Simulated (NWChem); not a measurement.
```csv
,SMILES,formula,geometry optimised at
A,[OH][Al]([F])[O][SiH3],AlSiH4O2F,PBE-D3(BJ)/def2-SVP
B,C[N](C)[Be][OH],C2H7BeNO,PBE-D3(BJ)/def2-SVP
C,[Mg]([SeH])[OH],MgH2SeO,PBE0/def2-SVP
D,[Se](N)F,NH2SeF,PBE0/def2-SVP
```

Rank by dipole moment, lowest first, as NWChem gives it at PBE0/6-31G*. Flexible species stand in one conformer each, which need not be the lowest.

A (0.97 D), B (1.32 D), C (2.02 D), D (2.46 D)
